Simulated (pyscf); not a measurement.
Single points on ωB97X-D3(BJ)/def2-SVP structures (PySCF, gas phase).

Task: For the elementary gas-phase step H₂Si=As–AsH₂ -> cyclic H₄As₂Si (SMILES [SiH2]1[AsH][AsH]1) (singlet surface; As–H broken, As–H, As–Si formed), what barrier and reaction energy does M06-2X/def2-TZVP give, measured from the reactant's lowest minimum found?

Result: ΔE‡ = 1.74 eV, ΔE = -0.91 eV. CCSD(T)/def2-TZVPP + ΔMP2(QZVPP) gives 1.77 eV and -0.85 eV. Zero-point energy shifts the barrier by -0.07 eV. It is a rearrangement, with an imaginary mode of 791i cm⁻¹. On the product side the descent ends in the cis ring (both As–H bonds on one face), 0.08 eV over the trans ring, which is the lowest minimum found and the one ΔE refers to, and 2.90 eV under the saddle at ωB97X-D3(BJ). At ωB97X-D3(BJ) the barrier from the zero used here is 1.98 eV. One saddle was located; it need not be the lowest between these sides. The CCSD(T) − MP2 part came from the unnamed code, without density fitting, on the same reference. The frozen core leaves the outer d or s,p core shells of the metals and heavy elements correlated in the MP2 and CC values, and def2-TZVPP describes them poorly, which can shift differences by a few kcal/mol. Elements up to Kr have no core potential and no relativistic terms here.
